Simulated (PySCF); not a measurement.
Pm(CH3)3: from a saddle point downhill

PySCF 2.14.0, RKS BP86, Pm lcecp-1-SVP with ECP50, C def2-SVP, H def2-SVP; non-relativistic Hamiltonian with scalar-relativistic core potentials where named; density fitting; no spin-orbit coupling. Relaxed within the symmetry of its start, the geometry (C3h) is

```xyz
13

Pm    0.0000    0.0000    0.0000
C     2.4596   -0.0245    0.0000
H     2.8822    0.5165   -0.8848
H     2.8822    0.5165    0.8848
H     2.9403   -1.0328    0.0000
C    -1.2086    2.1424    0.0000
H    -1.8884    2.2379   -0.8848
H    -1.8884    2.2379    0.8848
H    -0.5757    3.0627    0.0000
C    -1.2510   -2.1179    0.0000
H    -0.9938   -2.7543   -0.8848
H    -0.9938   -2.7543    0.8848
H    -2.3645   -2.0300    0.0000
```

and its lowest harmonic modes are -108, -44, -44, -35, 97, 97 cm⁻¹ (negative: unstable). It was moved along the lowest mode and relaxed again, within the group C3 that the move left.

(1) Where does it end, and how much lower?

(2) How do the contacts change?

(3) Is the end a minimum?

An lcecp potential fixes the number of 4f electrons, so in runs with it no electron can move into or out of that shell.

State: singlet in the valence, with the 4f electrons in the core potential.

Answers

(1) In C3, 0.236 eV lower, after 21 steps:
```xyz
13

Pm    0.0000    0.0000    0.9637
C     2.2155   -0.0024   -0.0330
H     2.2671    0.7218   -0.8805
H     3.0303    0.2853    0.6763
H     2.4865   -1.0025   -0.4467
C    -1.1057    1.9199   -0.0330
H    -1.7587    1.6024   -0.8805
H    -1.7622    2.4816    0.6763
H    -0.3750    2.6546   -0.4467
C    -1.1098   -1.9175   -0.0330
H    -0.5084   -2.3243   -0.8805
H    -1.2680   -2.7669    0.6763
H    -2.1115   -1.6521   -0.4467
```

(2) 
```json
{"contact": "Pm1–C2 (CH3)", "saddle (Å)": "2.460", "end (Å)": "2.429"}
{"contact": "Pm1–C6 (CH3)", "saddle (Å)": "2.460", "end (Å)": "2.429"}
{"contact": "Pm1–C10 (CH3)", "saddle (Å)": "2.460", "end (Å)": "2.429"}
```


(3) Yes; lowest modes 38, 42, 42, 90, 107, 107 cm⁻¹.

Run times: 4 timed runs behind this (inputs of 13 atoms) took 68 s to 2.9 min of wall time each, on 2 threads of Arm Neoverse V1. The hosts were shared, so the times are rough.
